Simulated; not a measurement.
Bk85+, 12 electrons, occupied as [Ne] 3s2. All-electron calculation, scalar-relativistic Kohn-Sham, PBEsol, spin-unpolarised, spherical densities, point nucleus. Program: a radial shooting solver on a logarithmic mesh with Libxc functionals.

Unscreened Slater integrals over Kohn-Sham orbitals (hartree). Empty in this configuration: 3p.

integral     value
F0(3s,3s)   7.0674
F0(3s,2p)   9.1953
G1(3s,2p)   1.0040
F0(3s,2s)   9.1168
G0(3s,2s)  0.82054
F0(3s,1s)   10.891
G0(3s,1s)  0.64214
F0(3s,3p)   7.0015
G1(3s,3p)   4.5420
F0(2p,2p)   18.523
F2(2p,2p)   8.6894
F0(2p,2s)   17.787
G1(2p,2s)   10.416
F0(2p,1s)   25.445
G1(2p,1s)   4.7263
F0(2p,3p)   9.2099
F2(2p,3p)   2.4205
G0(2p,3p)  0.98781
G2(2p,3p)   1.0960
F0(2s,2s)   17.392
F0(2s,1s)   25.017
G0(2s,1s)   2.7695
F0(2s,3p)   9.0583
G1(2s,3p)  0.79512
F0(1s,1s)   76.835
F0(1s,3p)   10.842
G1(1s,3p)   1.2413
F0(3p,3p)   6.9553
F2(3p,3p)   3.4444

The calculation behind this took 0.09 s of wall time on one thread (processor not recorded).
